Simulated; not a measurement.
Species: the ruthenium ion Ru4+. Configuration: [Kr] 4d2 4f2 (not the ground configuration). All-electron calculation, scalar-relativistic Kohn-Sham, LDA (Slater exchange, Perdew-Zunger correlation), spin-polarised, spherical densities, finite nucleus; open shells are filled with parallel spins first (spin-orbit coupling, left out, can overturn this in heavy ions); Fermi nuclear charge, rms radius 4.4809 fm. Program: a radial shooting solver on a logarithmic mesh with Libxc functionals.

X-ray form factor f0, the Fourier transform of the density (f0(0) = 40):

| sin(theta)/lambda (1/angstrom) | f0 (electrons) |
|---|---|
| 0.05 | 39.454 |
| 0.1 | 38.003 |
| 0.15 | 36.043 |
| 0.2 | 33.903 |
| 0.25 | 31.757 |
| 0.3 | 29.686 |
| 0.4 | 25.949 |
| 0.5 | 22.898 |
| 0.6 | 20.489 |
| 0.8 | 16.850 |
| 1 | 13.890 |
| 1.25 | 10.786 |
| 1.5 | 8.504 |
| 2 | 6.096 |

The run behind this took 0.18 s of wall time on one thread of Arm Neoverse V2. The host was shared with other jobs.
